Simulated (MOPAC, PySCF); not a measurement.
Precursor series Ti CH3-SH. All species are isolated molecules in the gas phase. One relaxed conformer stands for each flexible species; it need not be the lowest.

Quantity: redistribution energy (mixed species minus the weighted end members), in kJ/mol. Semi-empirical values (MOPAC) are differences of heats of formation.

Level 1: TPSSh-D3(BJ)/def2-TZVP // BP86-D3(BJ)/def2-SVP (PySCF)
Level 2: PBE/6-31G* (LANL2DZ on Ti) // BP86-D3(BJ)/def2-SVP (PySCF)
Level 3: PM6 // BP86-D3(BJ)/def2-SVP (MOPAC)
Level 4: PM7 // BP86-D3(BJ)/def2-SVP (MOPAC)

```tsv
species	level 1	level 2	level 3	level 4
1 of 4 CH3 replaced by SH: [Ti(CH3)3(SH)]	-1.72	-2.00	[?]	6.26
2 of 4 CH3 replaced by SH: [Ti(CH3)2(SH)2]	-2.53	[?]	-18.43	8.59
3 of 4 CH3 replaced by SH: [Ti(CH3)(SH)3]	-4.57	[?]	-17.42	1.32
```

**Question.** Fill in the missing entries.

**Answer.** 
- 1 of 4 CH3 replaced by SH: [Ti(CH3)3(SH)], level 3: -18.05
- 2 of 4 CH3 replaced by SH: [Ti(CH3)2(SH)2], level 2: -3.04
- 3 of 4 CH3 replaced by SH: [Ti(CH3)(SH)3], level 2: -3.69
